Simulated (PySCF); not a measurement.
Input for PySCF:
```python
from pyscf import gto, scf, dft

mol = gto.M(
    atom='''
C    -0.189300    1.861500    1.174900
C    -0.202200    0.753400    0.410400
C    -1.524500    0.398100   -0.317600
N    -2.411300   -0.368300    0.579200
Si   -1.209800   -0.622200   -1.923500
Si    0.871500   -1.241000   -1.122800
N     0.890100   -0.120300    0.203200
Si    2.452600   -0.168600    0.889400
H     0.688900    2.190900    1.717300
H    -1.074700    2.481600    1.279800
H    -2.048300    1.310100   -0.629000
H    -2.665500    0.233200    1.362800
H    -1.869700   -1.125400    1.000000
H    -1.122500    0.263700   -3.123000
H    -2.152900   -1.763400   -2.128700
H     1.959300   -0.949200   -2.094500
H     0.895000   -2.631900   -0.598700
H     3.397900    0.547900   -0.001200
H     2.421000    0.517600    2.203700
H     2.894500   -1.567600    1.118100
''',
    basis='lanl2dz',
    ecp={'Si': 'lanl2dz'},
    charge=0,
    spin=0,
    verbose=4,
)

mf = dft.RKS(mol)
mf.xc = 'm062x'
mf = mf.density_fit(auxbasis='def2-universal-jkfit')
mf.kernel()
```

Task: What does this run give for the total energy, dipole moment, HOMO-LUMO gap, Mulliken (on the basis functions themselves) charges in atom order?

Result: 
The total energy comes out as -242.434628 Ha and the dipole moment is 1.15 D. The HOMO-LUMO gap comes out as 7.96 eV and the Mulliken (on the basis functions themselves) charges in atom order comes out as C1 -0.70, C2 0.58, C3 -0.68, N4 -0.54, Si5 0.50, Si6 0.57, N7 -1.18, Si8 0.77, H9 0.23, H10 0.23, H11 0.29, H12 0.28, H13 0.27, H14 -0.09, H15 -0.06, H16 -0.09, H17 -0.08, H18 -0.09, H19 -0.10, H20 -0.10.
